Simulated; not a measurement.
`CBO[SiH2]C` + `[NH2][ZnH]` → `C[NH][ZnH]` + `BO[SiH2]C`  (substitution at a C–B bond)

Isolated molecules relaxed with PBE0-D4/def2-TZVP; ΔE leaves out vibrations. CBS: MP2 limit from def2 TZ/QZ plus the TZ coupled-cluster correction, frozen cores. DFT in def2-TZVPP. B3LYP here is the variant with VWN-RPA as its local correlation; programs differ in this. HSE06 is defined as in plane-wave codes. Scalar relativity is left out up to krypton. One conformer a species, not always the lowest.

| level | ΔE (kJ/mol) | difference from CCSD(T)/CBS |
| --- | --- | --- |
| PBE-D4 | 101.5 | -1.4 |
| revPBE-D4 | 97.7 | -5.2 |
| BLYP-D4 | 96.2 | -6.7 |
| r2SCAN-D4 | 106.0 | 3.1 |
| B97M-V | 110.4 | 7.5 |
| PBE0-D4 | 102.8 | -0.1 |
| r2SCANh-D4 | 106.1 | 3.2 |
| r2SCAN0-D4 | 106.1 | 3.2 |
| HSE06-D4 | 102.7 | -0.2 |
| BHLYP-D4 | 99.1 | -3.8 |
| CAM-B3LYP-D4 | 99.5 | -3.4 |
| ωB97M-V | 103.3 | 0.4 |
| B2PLYP | 99.8 | -3.1 |
| PBE-QIDH | 103.0 | 0.1 |
| PBE | 101.5 | -1.4 |
| revPBE | 100.0 | -2.9 |
| BLYP | 97.0 | -5.9 |
| r2SCAN | 105.7 | 2.8 |
| PBE0 | 102.7 | -0.2 |
| B3LYP | 98.7 | -4.2 |
| r2SCANh | 105.8 | 2.9 |
| r2SCAN0 | 105.8 | 2.9 |
| HSE06 | 102.6 | -0.3 |
| BHLYP | 99.2 | -3.7 |
| CAM-B3LYP | 99.4 | -3.5 |
| LC-ωPBE | 102.1 | -0.8 |
| RPA@PBE/def2-TZVPP | 91.2 | -11.7 |
| HF/def2-SVP | 82.5 | -20.4 |
| MP2/def2-SVP | 88.8 | -14.1 |
| CCSD/def2-SVP | 84.6 | -18.3 |
| CCSD(T)/def2-SVP | 84.3 | -18.6 |
| HF/def2-TZVPP | 94.3 | -8.6 |
| SCS-MP2/def2-TZVPP | 97.0 | -5.9 |
| CCSD/def2-TZVPP | 99.9 | -3.0 |
| CCSD(T)/def2-TZVPP | 100.0 | -2.9 |
| HF/def2-QZVPP | 94.2 | -8.7 |
| MP2/def2-QZVPP | 104.2 | 1.3 |
| SCS-MP2/def2-QZVPP | 98.8 | -4.1 |
| HF/CBS(def2) | 94.2 | -8.7 |
| CCSD/CBS(def2) | 102.7 | -0.2 |
| CCSD(T)/CBS | 102.9 | 0 |

Largest T1 diagnostic among the species: 0.016.

At CCSD(T), def2-SVP lies −18.6 kJ/mol from the extrapolated value and def2-TZVPP −2.9 kJ/mol. Leaving LDA and LC-ωPBE aside and taking each functional with its dispersion term where it has one, the values spread over 14.2 kJ/mol, from BLYP-D4 to B97M-V. LDA lies +3.2 kJ/mol from PBE without D4. In def2-TZVPP, CCSD(T) changes the Hartree–Fock value by +5.7 kJ/mol (the triples alone add +0.2 kJ/mol) and MP2 by +8.3 kJ/mol.

CCSD(T)/CBS has its own doubt, a few kJ/mol, so smaller differences from it don't rank the levels.

Wall times of runs on species here (5 to 14 atoms): BLYP-D4/def2-TZVPP single point (4 runs), 1 to 2.5 s each; PBE0-D4/def2-TZVPP single point (4 runs), 1.3 to 3.6 s each; r2SCAN0-D4/def2-TZVPP single point (4 runs), 2 to 4.8 s each; r2SCANh-D4/def2-TZVPP single point (4 runs), 2 to 4.7 s each; MP2/def2-QZVPP single point (2 runs), 8.5 to 29 s each; CCSD(T)/def2-TZVPP single point (2 runs), 98 s to 3 min each. They ran on 2 to 4 threads of various AMD EPYC and Intel Xeon processors (where recorded). Some hosts were shared, and the program was a development build.
